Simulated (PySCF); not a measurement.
Nuclear quadrupole coupling in `CC[Si](C)(C)O[SiH]1CC1`

Species: C6H16OSi2.
Structure used (PBE0-D3(BJ)/def2-SVP), in Å, numbered top down from 1:
```xyz
25
C6H16OSi2 angstrom
C     -3.4374   -0.3025   -0.6476
C     -2.0955   -1.0199   -0.7737
Si    -0.6539   -0.1466    0.0507
C     -0.3094    1.5105   -0.7586
C     -0.9378    0.0687    1.8900
O      0.6784   -1.1460   -0.1632
Si     2.3200   -1.1583   -0.0472
C      3.2398    0.1683    0.8453
C      3.3609    0.2084   -0.7150
H     -4.2478   -0.8545   -1.1491
H     -3.7357   -0.1777    0.4058
H     -3.4071    0.7034   -1.0967
H     -2.1556   -2.0342   -0.3417
H     -1.8314   -1.1659   -1.8358
H     -0.0473    1.3808   -1.8203
H      0.5248    2.0315   -0.2625
H     -1.1909    2.1690   -0.7041
H     -1.1224   -0.9038    2.3727
H     -0.0560    0.5221    2.3695
H     -1.8037    0.7192    2.0911
H      2.8212   -2.5502   -0.0530
H      4.1580   -0.0520    1.4023
H      2.6868    1.0022    1.2956
H      2.8886    1.0678   -1.2054
H      4.3532   -0.0040   -1.1298
```

Field gradients from the PBE0/pcSseg-1 density (PySCF, non-relativistic), principal values in atomic units, ordered |Vxx| ≤ |Vyy| ≤ |Vzz|:

```csv
atom,Vxx,Vyy,Vzz
O6,-0.4019,-0.6790,1.0809
```

Find the asymmetry η = (Vxx − Vyy)/Vzz and the couplings χ = eQV/h (234.96 MHz × Q in barn × V in au), with Q(17O) = −0.0256 b.

| atom | environment | nucleus | η | χzz (MHz) | χxx (MHz) | χyy (MHz) |
| --- | --- | --- | --- | --- | --- | --- |
| O6 | siloxane oxygen | 17O | 0.26 | -6.50 | 2.42 | 4.08 |

What is Vzz at O6 in SI units (1 au = 9.71736 × 10²¹ V/m²)?

1.0809 au = 10.503 × 10²¹ V/m².

And the gradient at the other heavy atoms, for which no coupling is worked out here?

```csv
atom,environment,Vzz (au),η
C1,methyl carbon,0.062,0.11
C2,sp3 carbon bound to silicon,-0.124,0.52
Si3,oxygen-bound silicon,0.654,0.12
C4,Si-methyl carbon,-0.112,0.10
C5,Si-methyl carbon,-0.109,0.09
Si7,oxygen-bound silicon,0.438,0.17
C8,sp3 carbon bound to silicon,0.168,0.81
C9,sp3 carbon bound to silicon,0.170,0.75
```

Were the hydrogens deuterons (Q(2H) = 0.00286 b), χzz would run from 100 kHz (H21) to 208 kHz (H22, H25, H24 and H23).

Isolated species at its PBE0-D3(BJ)/def2-SVP geometry (one conformer only). A larger basis could move these couplings by a tenth or more.

The run behind these numbers computed NMR shieldings as well. Hardware: one thread, x86-64 server (shared host). Cost: 39 s wall.
